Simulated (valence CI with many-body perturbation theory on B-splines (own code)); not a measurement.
# Valence orbitals of Og15+

Calculated by relativistic CI+MBPT: three valence electrons over a frozen Dirac-Fock core [Rn] 5f14, radial functions for each j: 7 s, 7 p, 8 d, 6 f, 4 g, 1 h, with the one-electron correlation potential Σ1, the two-electron term Σ2, the three-electron term Σ3, Breit, model QED; selected CI, second order for the rest, scaled by the run's own slope (own B-spline code, finite nucleus).

No measured levels were compared; by estimate terms of the open shell hold to 2 to 4 % of their energy, and close levels can change places. Excitations out of the core, of the other parity, are not computed and may begin above about 51.8 eV (a cautious bound); beyond it only levels of the ground parity were kept, without lifetimes. The start configuration was taken from a lighter ion of the sequence.

These are the spectroscopic orbitals of the CI (the correlating ones are not listed), shaped by the core and the other valence electrons. h is the expectation value of the core's Dirac-Fock operator, without the valence repulsion; Σ1 is computed up to l = 3 at one energy for each symmetry, that of its lowest orbital but kept below the first core excitation, so for empty shells it is not the orbital's own correlation shift; Breit and QED include the response of the core.

```tsv
Orbital	h (hartree)	Σ1 (cm⁻¹)	Breit (cm⁻¹)	QED (cm⁻¹)	⟨r⟩ (bohr)
7s1/2	-9.939	-16937	2115	1686	1.444
8s1/2	-6.2634	-5760	987	769	2.304
9s1/2	-4.3425	-2883	554	437	3.327
7p1/2	-9.1323	-16533	3132	319	1.535
8p1/2	-5.8588	-6030	1558	161	2.415
9p1/2	-4.1042	-3060	863	93.2	3.476
7p3/2	-7.9945	-9683	881	315	1.771
8p3/2	-5.2767	-4189	479	171	2.691
9p3/2	-3.7613	-2276	371	103	3.801
6d3/2	-11.521	-19105	1619	-382	1.104
7d3/2	-6.8578	-6710	711	-104	1.960
8d3/2	-4.6544	-3248	396	-53.3	2.961
6d5/2	-11.157	-15778	719	-209	1.148
7d5/2	-6.6897	-6462	365	-45.8	2.015
8d5/2	-4.5615	-3230	221	-22.5	3.025
6f5/2	-8.2578	-20931	-41.2	-256	1.417
7f5/2	-5.3716	-7113	18.7	-115	2.379
6f7/2	-8.1889	-18337	-334	-200	1.435
7f7/2	-5.332	-6474	-125	-87.1	2.401
5g7/2	-8.5586		-2047	-477	0.8881
5g9/2	-8.5331		-2375	-432	0.8978
```

Among the shells of the start configuration 6d3, Σ1 is largest in size for 6d3/2, where it is 0.76 % of h.

Lowest root of each symmetry, sizes in configuration state functions:

```
   J  Parity  Roots  Reference  Variational  Second order  Change by selected CI (cm⁻¹)  Change by second order (cm⁻¹)
 1/2    even      9         67         5262          9712                         -1966                             -1
 3/2    even     17        115         8836         20700                         -2082                             -1
 5/2    even     20        133        10813         23140                         -1396                              0
 7/2    even     18        118        10905         26744                         -1882                             -1
 9/2    even     17         94        10042         24129                         -2005                             -1
11/2    even     11         57         7651         16903                         -2170                             -1
13/2    even      7         31         5769         12645                         -2858                             -1
15/2    even      4         12         3686          5939                         -2012                             -1
17/2    even      2          4         1710          4786                         -3267                             -2
 1/2     odd     13         75         6191         10540                         -3910                             -1
 3/2     odd     22        131        10711         20737                         -2169                             -1
 5/2     odd     23        154        12682         27112                         -1817                             -1
 7/2     odd     20        148        12183         28945                         -1725                             -1
 9/2     odd     15        119        10406         27246                         -2529                             -2
11/2     odd      9         85         7619         22215                         -2188                             -1
13/2     odd      5         52         4730         16743                         -1705                             -1
15/2     odd      2         29         2192         10213                         -2758                             -2
```

Time and hardware: the run behind this took 3.6 min of wall time on one thread of Arm Neoverse N1. The host was shared, so the time is rough.
